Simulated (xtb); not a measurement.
xtb input (GFN2-xTB):

```bash
xtb mol.xyz --gfn 2 --ohess tight --chrg 1 --uhf 0
```
mol.xyz:
```
12

N     -2.25586038    -0.81388821    -0.10871139
C     -0.81425713    -0.38566935    -0.04565634
C      0.23676053    -1.30269901     0.07157037
C      1.43633487    -0.60337461     0.12677487
S      1.25613957     1.09915384     0.07589092
C     -0.49238442     0.94852515    -0.06712563
H     -2.49954846    -1.33248187     0.71481021
H     -2.88517631     0.02674026    -0.17112982
H     -2.40307413    -1.36087020    -0.92498252
H      0.15639348    -2.32511334     0.10318823
H      2.44497920    -1.05953358     0.23058058
H     -1.06615414     1.82998385    -0.15011848
```

Output:

```
           -------------------------------------------------
          |                Calculation Setup                |
           -------------------------------------------------

           -------------------------------------------------
          |                 G F N 2 - x T B                 |
           -------------------------------------------------

        Reference                      10.1021/acs.jctc.8b01176
      * Hamiltonian:
        H0-scaling (s, p, d)           1.850000    2.230000    2.230000
        zeta-weighting                 0.500000
      * Dispersion:
        s8                             2.700000
        a1                             0.520000
        a2                             5.000000
        s9                             5.000000
      * Repulsion:
        kExp                           1.500000    1.000000
        rExp                           1.000000
      * Coulomb:
        alpha                          2.000000
        third order                    shell-resolved
        anisotropic                    true
        a3                             3.000000
        a5                             4.000000
        cn-shift                       1.200000
        cn-exp                         4.000000
        max-rad                        5.000000

          ...................................................
          :                      SETUP                      :
          :.................................................:
          :  # basis functions                  36          :
          :  # atomic orbitals                  35          :
          :  # shells                           19          :
          :  # electrons                        32          :
          :  max. iterations                   250          :
          :  Hamiltonian                  GFN2-xTB          :
          :  restarted?                      false          :
          :  GBSA solvation                  false          :
          :  PC potential                    false          :
          :  electronic temp.          300.0000000     K    :
          :  accuracy                    1.0000000          :
          :  -> integral cutoff          0.2500000E+02      :
          :  -> integral neglect         0.1000000E-07      :
          :  -> SCF convergence          0.1000000E-05 Eh   :
          :  -> wf. convergence          0.1000000E-03 e    :
          :  Broyden damping             0.4000000          :
          :  net charge                          1          :
          :  unpaired electrons                  0          :
          ...................................................

 iter      E             dE          RMSdq      gap      omega  full diag
   1    -17.4528136 -0.174528E+02  0.468E+00    3.77       0.0  T
   2    -17.5666454 -0.113832E+00  0.274E+00    3.87       1.0  T
   3    -17.5690637 -0.241837E-02  0.152E+00    3.90       1.0  T
   4    -17.5666658  0.239797E-02  0.779E-01    3.85       1.0  T
   5    -17.5698377 -0.317194E-02  0.235E-01    3.87       1.0  T
   6    -17.5700633 -0.225624E-03  0.104E-01    3.87       1.0  T
[...]
     4   6 C       11   1 H                                       1.0713707
     6   6 C       12   1 H                                       1.0719839

 * 5 distinct bonds (by element types)

   Z      Z             #   av. dist./Å        max./Å        min./Å
   1 H    6 C           3     1.0723901     1.0738156     1.0713707
   6 C    6 C           3     1.3790147     1.4120700     1.3595356
   1 H    7 N           3     1.0297031     1.0303564     1.0284696
   6 C    7 N           1     1.4729990     1.4729990     1.4729990
   6 C   16 S           2     1.7094075     1.7120424     1.7067726

           -------------------------------------------------
          |               Frequency Printout                |
           -------------------------------------------------
 projected vibrational frequencies (cm⁻¹)
eigval :       -0.00    -0.00    -0.00     0.00     0.00     0.00
eigval :       65.22   233.76   310.28   417.29   529.07   545.35
eigval :      642.96   749.04   776.37   830.96   834.87   881.03
eigval :      916.24   948.64   975.48  1077.57  1113.34  1176.20
eigval :     1354.82  1375.94  1413.38  1424.03  1453.99  1537.30
eigval :     3149.38  3165.45  3179.02  3199.70  3218.86  3246.12
 reduced masses (amu)
   1: 12.04   2: 18.51   3: 18.60   4: 13.98   5: 16.48   6: 20.73   7:  1.53   8: 11.99
   9: 10.52  10: 13.06  11: 19.42  12: 10.27  13: 15.13  14:  2.87  15:  2.78  16:  3.25
  17: 14.79  18: 12.82  19:  8.20  20:  6.20  21:  4.13  22:  1.78  23:  5.69  24:  4.64
  25:  3.55  26: 10.07  27:  1.69  28:  2.38  29: 11.03  30: 11.39  31:  1.85  32:  1.88
  33:  1.91  34:  2.05  35:  1.63  36:  1.67
 IR intensities (km·mol⁻¹)
   1:  2.49   2:  9.16   3:  9.89   4: 16.95   5: 13.10   6:  6.72   7:  0.11   8: 21.83
   9: 17.11  10:  0.32  11:  0.19  12:  5.29  13:  2.34  14:  7.11  15: 22.21  16:  1.34
Molecule has the following symmetry elements: (sigma)
It seems to be the Cs point group
  17:  6.44  18:  1.17  19: 14.74  20: 47.91  21: 47.62  22:  3.13  23: 12.97  24:  5.66
  25:246.23  26:  6.19  27: 89.27  28: 67.84  29: 20.87  30:  4.53  31:  1.26  32:  3.04
  33:  6.11  34: 96.58  35: 77.07  36: 70.85
 Raman intensities (Ä⁴*amu⁻¹)
   1:  0.00   2:  0.00   3:  0.00   4:  0.00   5:  0.00   6:  0.00   7:  0.00   8:  0.00
   9:  0.00  10:  0.00  11:  0.00  12:  0.00  13:  0.00  14:  0.00  15:  0.00  16:  0.00
  17:  0.00  18:  0.00  19:  0.00  20:  0.00  21:  0.00  22:  0.00  23:  0.00  24:  0.00
  25:  0.00  26:  0.00  27:  0.00  28:  0.00  29:  0.00  30:  0.00  31:  0.00  32:  0.00
  33:  0.00  34:  0.00  35:  0.00  36:  0.00
 output can be read by thermo (or use thermo option).
 writing <g98.out> molden fake output.
 recommended (thermochemical) frequency scaling factor: 1.0
           -------------------------------------------------
          |             Thermodynamic Functions             |
           -------------------------------------------------

cs  symmetry found (for desy threshold:  0.10E+00) used in thermo

          ...................................................
          :                      SETUP                      :
          :.................................................:
          :  # frequencies                          30      :
          :  # imaginary freq.                       0      :
          :  linear?                             false      :
          :  only rotor calc.                    false      :
          :  symmetry                               cs      :
          :  rotational number                       1      :
          :  scaling factor                  1.0000000      :
          :  rotor cutoff                   50.0000000 cm⁻¹ :
          :  imag. cutoff                  -20.0000000 cm⁻¹ :
          :.................................................:

    mode    ω/cm⁻¹     T·S(HO)/kcal·mol⁻¹    T·S(FR)/kcal·mol⁻¹   T·S(vib)
   ------------------------------------------------------------------------
       1     65.22    -1.27983 ( 74.33%)    -0.97740 ( 25.67%)    -1.20219
       2    233.76    -0.55155 ( 99.79%)    -0.59956 (  0.21%)    -0.55165
   ------------------------------------------------------------------------

   temp. (K)  partition function   enthalpy   heat capacity  entropy
                                   cal/mol     cal/K/mol   cal/K/mol   J/K/mol
 298.15  VIB   11.6                 1989.725     15.724     11.286
         ROT  0.158E+06              888.752      2.981     26.766
         INT  0.183E+07             2878.477     18.705     38.053
         TR   0.970E+27             1481.254      4.968     39.705
         TOT                        4359.7312    23.6728    77.7576   325.3378

       T/K    H(0)-H(T)+PV         H(T)/Eh          T*S/Eh         G(T)/Eh
   ------------------------------------------------------------------------
    298.15    0.694767E-02    0.997640E-01    0.369451E-01    0.628189E-01
   ------------------------------------------------------------------------

         :::::::::::::::::::::::::::::::::::::::::::::::::::::
         ::                  THERMODYNAMIC                  ::
         :::::::::::::::::::::::::::::::::::::::::::::::::::::
         :: total free energy         -17.260156466578 Eh   ::
         ::.................................................::
         :: total energy              -17.322975344853 Eh   ::
         :: zero point energy           0.092816347211 Eh   ::
         :: G(RRHO) w/o ZPVE           -0.029997468936 Eh   ::
         :: G(RRHO) contrib.            0.062818878275 Eh   ::
         :::::::::::::::::::::::::::::::::::::::::::::::::::::

optimized geometry written to: xtbopt.xyz

           -------------------------------------------------
          | TOTAL ENERGY              -17.322975344853 Eh   |
          | TOTAL ENTHALPY            -17.223211323744 Eh   |
          | TOTAL FREE ENERGY         -17.260156466578 Eh   |
          | GRADIENT NORM               0.000147888275 Eh/α |
          | HOMO-LUMO GAP               4.122318071812 eV   |
Note: The following floating-point exceptions are signalling: IEEE_UNDERFLOW_FLAG IEEE_DENORMAL
normal termination of xtb
           -------------------------------------------------

------------------------------------------------------------------------
------------------------------------------------------------------------
 total:
 SCF:
 ANC optimizer:
 analytical hessian:
```
